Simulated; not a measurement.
Coulomb parameter of the 5f shell of the mendelevium ion Md+ in the model configuration [Rn] 5f12 6d1 7s1, as a second difference U = [E(n + 0.5) + E(n - 0.5) - 2 E(n)] / (0.5)^2 with all orbitals relaxed. "Bare": the charge of the atom changes with n. "Screened": the 6d shell takes up the change at fixed total charge, which measures U(5f,5f) + U(6d,6d) - 2 U(5f,6d). Method: scalar-relativistic Kohn-Sham, PBE, spin-unpolarised, spherical densities, point nucleus; computed with a radial shooting solver on a logarithmic mesh with Libxc functionals.

| case | configuration | E - E(n) (eV) |
|---|---|---|
| start | [Rn] 5f12 6d1 7s1 | 0.000 |
| bare +0.5 | [Rn] 5f12.5 6d1 7s1 | -6.990 |
| bare -0.5 | [Rn] 5f11.5 6d1 7s1 | 10.335 |
| screened +0.5 | [Rn] 5f12.5 6d0.5 7s1 | -4.415 |
| screened -0.5 | [Rn] 5f11.5 6d1.5 7s1 | 5.290 |

U(bare) = 13.377 eV, U(screened by 6d) = 3.501 eV, against the Slater integral F0(5f,5f) = 23.809 eV with frozen orbitals.

Cost: 5 timed runs behind this needed 0.21 to 0.22 s of wall time each (median 0.22 s), on one thread of Arm Neoverse V2. The hosts were shared, so the times are rough.
